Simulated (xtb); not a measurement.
xtb input:

```bash
xtb mol.xyz --gfn 1 --sp --chrg 0 --uhf 1
```
mol.xyz:
```
1

Y      0.00000000     0.00000000     0.00000000
```

Q: What final total energy does it print?

A: -0.85598 Eh (GFN1-xTB).
